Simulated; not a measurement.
Reactions of C₃H₁₀Ge, SMILES `C[CH](C)[GeH3]`.

Isolated molecules relaxed with PBE0-D4/def2-TZVP; ΔE leaves out vibrations. CBS: MP2 limit from def2 TZ/QZ plus the TZ coupled-cluster correction, frozen cores. This one scheme is used for every species. def2 core potentials past Kr. For Ge, Se, Sn, Te, W outer-core shells are correlated without core-valence functions, which leaves a few kJ/mol of doubt a bond. Scalar relativity is left out up to krypton. Each species was taken in one conformer, which may not be the lowest.

| reaction | MP2/CBS(def2) (kJ/mol) | CCSD(T)/CBS(def2) (kJ/mol) |
| --- | --- | --- |
| `C[CH](C)[GeH3]` + `N[SiH3]` → `N[SiH2][GeH3]` + `CCC` | -26 | -32 |
| `C[CH](C)[GeH3]` + `[OH][Sn][OH]` → `CC(C)[O][Sn][OH]` + GeH₄ | 67 | 59 |
| `C[CH](C)[GeH3]` + `[NH]=[W](=[NH])([OH])[Cl]` → `C[O][W](=[NH])(=[NH])[Cl]` + `C[CH2][GeH3]` | 51 | 47 |
| `C[CH](C)[GeH3]` + H₂Te → `CC(C)[TeH]` + GeH₄ | 3 | 8 |
| `C[CH](C)[GeH3]` + `C#CCO` → `C#CCOC` + `C[CH2][GeH3]` | 51 | 46 |
| `C[CH](C)[GeH3]` + `CCN` → `CC[NH][GeH3]` + `CCC` | -18 | -18 |
| `C[CH](C)[GeH3]` + `CC(=O)O` → `O=C(O)[CH2][GeH3]` + `CCC` | -7 | -7 |
| `C[CH](C)[GeH3]` + H₂Se → `[GeH3][SeH]` + `CCC` | -74 | -73 |
| `C[CH](C)[GeH3]` + `NBN` → `CNBN` + `C[CH2][GeH3]` | 42 | 37 |
| `C[CH](C)[GeH3]` + `S[SiH2]Cl` → `Cl[SiH2][S][GeH3]` + `CCC` | -68 | -66 |

Largest T1 diagnostic: 0.020, for `[NH]=[W](=[NH])([OH])[Cl]`.

Wall times of runs on species here: PBE0-D4/def2-TZVP vibrational analysis (21 runs), 1.5 s to 12 min each. They ran on 2 to 4 threads of various AMD EPYC and Arm Neoverse processors (where recorded), plus one NVIDIA H100 GPU for one of the runs. Some shared hosts and GPUs; development build.
